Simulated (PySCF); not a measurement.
## Bh⁶¹⁺: ionisation energy

Bh⁶¹⁺ [Kr] 4d10 → Bh⁶²⁺ [Kr] 4d9 [4d3/2^4 4d5/2^5, M_J = 5/2], as a difference of total energies. All numbers are calculated (PySCF 2.14, the two-component X2C-1e Hamiltonian, in an uncontracted even-tempered set (16 s from 11 bohr⁻², ratio 2.8; 14 p from 14 bohr⁻², ratio 2.8; 9 d from 14 bohr⁻², ratio 2.8; 3 f from 61 bohr⁻², ratio 3)). Correlated levels: [Ar] 3d10 frozen; the 88 highest virtual spinors dropped. "Screened" scales the spin-orbit matrix elements by Boettger's factors to mimic the two-electron term; Breit and QED terms are absent.

| method | ionisation energy (eV) |
| --- | --- |
| GHF (spin-free) | 4266.1 |
| GMP2 (spin-free) | 4266.6 |
| GHF (screened spin-orbit) | 4214.1 |
| GMP2 (screened spin-orbit) | 4214.5 |

Breit and QED terms and the two-electron picture change are absent.

The spin-free rows lack the spin-orbit shift.

For comparison: 4216 ± 12 eV (theoretical estimate listed by NIST; NIST Atomic Spectra Database, ionization energies).
